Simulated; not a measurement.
A search over several starts for the lowest SCF solution of MoCp(NO)2H (C₅H₆MoN₂O₂) at the given spin, in a small basis.

```yaml
crystal:
  periodic: [false, false, false]
  atoms:
    - {symbol: Mo, position_ang: [0.014713, 0.018136, -0.875232]}
    - {symbol: C, position_ang: [-1.273535, 0.084849, 1.120042]}
    - {symbol: C, position_ang: [-0.237755, 1.057961, 1.221887]}
    - {symbol: C, position_ang: [1.007563, 0.373918, 1.229422]}
    - {symbol: C, position_ang: [0.742529, -1.022927, 1.132901]}
    - {symbol: C, position_ang: [-0.664754, -1.196875, 1.064646]}
    - {symbol: H, position_ang: [-2.343829, 0.286321, 1.096609]}
    - {symbol: H, position_ang: [-0.377290, 2.135870, 1.295528]}
    - {symbol: H, position_ang: [1.991409, 0.834685, 1.310091]}
    - {symbol: H, position_ang: [1.487027, -1.818087, 1.121061]}
    - {symbol: H, position_ang: [-1.187142, -2.148486, 0.987937]}
    - {symbol: N, position_ang: [1.445101, -0.132547, -1.976336]}
    - {symbol: O, position_ang: [2.411345, -0.212255, -2.615269]}
    - {symbol: N, position_ang: [-0.849803, 1.155728, -1.988629]}
    - {symbol: O, position_ang: [-1.414739, 1.936867, -2.635811]}
    - {symbol: H, position_ang: [-0.750832, -1.353171, -1.488857]}
basis:
  gaussian: {orbitals: def2-SVP, initial_orbitals: start.molden}
hamiltonian: {xc: pbe, dispersion: d4}
output: {orbitals: {seedname: orbitals}}
```

The file start.molden holds the orbitals of an earlier run on this structure, at another level or in another basis.

```sh
$ dft run in.yaml --threads 4 --pin off --events-out ev --progress --plain --max-ram 4787MiB
```

Output, abridged:

```
Functional definition: PBE
2071 factors; their error is unknown
mean field evaluation 1: about -14190.3763 eV, gradient 8.7e0 eV
mean field evaluation 2: about -14190.5576 eV, gradient 1.9e-1 eV
mean field evaluation 4: about -14190.4591 eV, gradient 9.3e-4 eV
mean field evaluation 8: about -14176.6210 eV, gradient 7.2e1 eV
mean field evaluation 16: about -14190.5477 eV, gradient 2.0e0 eV
mean field evaluation 32: about -14190.4591 eV, gradient 7.9e-5 eV
mean field -14190.45910434 eV, -521.4897534459 hartree, gradient 1.5e-5 eV, S^2 0.000000; 1 other end points of the search recorded, 0 dependent functions left out
reference -14190.45917557 eV, -521.4897560635 hartree; 40, 40 occupied and 147, 147 virtual orbitals, 2071 factors
Total energy: -14190.99344083 eV, -521.5093899497 hartree
```

It took 4.5 s on 4 threads of Arm Neoverse V2 on a shared host.

In the def2 sets Mo takes a core potential; there is no spin–orbit coupling.
